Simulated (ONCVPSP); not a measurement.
# Plane-wave convergence, ONCV potential for Ra (Z = 88)

```json
{
  "Element": "Ra",
  "Generator": "ONCVPSP 4.0.1",
  "Type": "optimised norm-conserving Vanderbilt (ONCV)",
  "Functional": "LDA (Perdew-Wang 92)",
  "Relativity": "scalar-relativistic",
  "Frozen core": "[Xe] 4f14 5d10",
  "Valence charge": "10",
  "Reference configuration": "6s2 6p6 7s2",
  "Partial waves": "6s+7s: rc 2.60 bohr, ncon 4, nbas 7, qcut 5.2 1/bohr, 2 projectors; 6p: rc 2.95 bohr, ncon 5, nbas 10, qcut 4.2 1/bohr, 3 projectors, debl 0.4 Ha; d scattering state at 0.14 Ha: rc 3.10 bohr, ncon 4, nbas 7, qcut 3.1 1/bohr, 2 projectors, debl 2.9 Ha",
  "Local potential": "polynomial inside 2.20 bohr (lpopt 5, dvloc0 1 Ha)",
  "Core correction": "Teter function fitted to the true core (icmod 2), fcfact 0.45"
}
```

In the p channel the program set the typed energies aside and used -0.614, 0.250, 0.650 Ha. In the d channel the program set the typed energies aside and used 0.050, 2.950 Ha.

For each optimised wave give the share of its norm inside rc, the residual kinetic energy above qcut (Ha) and the cutoffs (Ha) for errors of 10, 1, 0.1 and 0.01 mHa per electron.

```json
{"wave": "6s", "norm inside rc": "0.943", "residual KE": "3.0e-07", "10 mHa": "6.4", "1 mHa": "8.5", "0.1 mHa": "10.3", "0.01 mHa": "11.5"}
{"wave": "7s", "norm inside rc": "0.064", "residual KE": "3.8e-07", "10 mHa": "4.9", "1 mHa": "7.8", "0.1 mHa": "9.9", "0.01 mHa": "11.5"}
{"wave": "6p", "norm inside rc": "0.881", "residual KE": "2.1e-05", "10 mHa": "2.5", "1 mHa": "5.3", "0.1 mHa": "7.5", "0.01 mHa": "16.3"}
{"wave": "p projector 2", "norm inside rc": "0.183", "residual KE": "5.6e-05", "10 mHa": "2.6", "1 mHa": "6.2", "0.1 mHa": "8.6", "0.01 mHa": "16.9"}
{"wave": "p projector 3", "norm inside rc": "0.139", "residual KE": "6.4e-05", "10 mHa": "2.7", "1 mHa": "6.3", "0.1 mHa": "8.6", "0.01 mHa": "13.9"}
{"wave": "d projector 1", "norm inside rc": "0.085", "residual KE": "2.7e-06", "10 mHa": "1.6", "1 mHa": "2.7", "0.1 mHa": "3.6", "0.01 mHa": "4.4"}
{"wave": "d projector 2", "norm inside rc": "0.219", "residual KE": "2.4e-02", "10 mHa": "5.6", "1 mHa": "7.6", "0.1 mHa": "21.6", "0.01 mHa": "25.4"}
```

The occupied waves need 8.5 Ha and 10 Ha for 1 and 0.1 mHa. Note: no bound ghost flagged; GHOST(+) flagged for s at 87.6 eV.

The ONCVPSP run behind this needed 9.1 s (wall time) on one thread (processor not recorded).
